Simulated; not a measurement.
Valence configurations of Ra I (all share [Rn]). Method: scalar-relativistic Kohn-Sham, PBE, spin-unpolarised, spherical densities, point nucleus; computed with a radial shooting solver on a logarithmic mesh with Libxc functionals. Order these by energy: 5f0.5 7s1 7p0.5; 7p2; 6d1 7s0.5 7p0.5; 5f2; 6d2; 7s1 7p1; 6d1 7p1; 7s2; 5f1 7s1.

Answer. From the lowest, in eV above it: 7s2 0.000; 7s1 7p1 2.341; 6d1 7s0.5 7p0.5 3.067; 5f0.5 7s1 7p0.5 3.314; 6d2 3.974; 6d1 7p1 4.181; 5f1 7s1 4.440; 7p2 4.811; 5f2 9.584. NIST lists [Rn] 7s2 as the ground configuration; this level of theory agrees among the configurations tried. The energies are those of spherical spin-averaged densities, not of single terms.

Run times: 9 timed runs behind this took 0.23 to 0.63 s of wall time each (median 0.26 s), on one thread (processor not recorded).
